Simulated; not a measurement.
The fermium ion Fm3+, 97 electrons, occupied as [Rn] 5f9 6d2 (not the ground configuration). Calculated with a radial shooting solver on a logarithmic mesh with Libxc functionals: Dirac Kohn-Sham, BLYP, spin-unpolarised, spherical densities, finite nucleus; open shells are shared between the two j in proportion to 2j + 1; Fermi nuclear charge, rms radius 5.89 fm (estimated from 0.836 A^(1/3) + 0.57 fm).

Normalised radial functions P(r) = r R(r) (large component), r in bohr:

```
   r/bohr * 5f7/2 (the largest magnitude, 1.07, reaches the edge; | marks zero)
0.0005829                             *
0.0009197                             *
 0.001451                             *
 0.002289                             *
 0.003612                             *
 0.005699                             *
 0.008991                             *
  0.01419                             *
  0.02238                             *
  0.03531                             *
  0.05572                             | *
   0.0879                             |    *
   0.1387                             |          *
   0.2188                             |             *
   0.3452                             |  *
   0.5447           *                 |
   0.8594  *                          |
    1.356           *                 |
    2.139                       *     |
    3.375                            *|
    5.325                             *
```

5f7/2: eigenvalue -43.084 eV, 1 radial node at r = 0.373 bohr, <r> = 1.02 bohr, 90 % of the charge inside 1.59 bohr.

The run behind this took 0.2 s on one thread (processor not recorded).
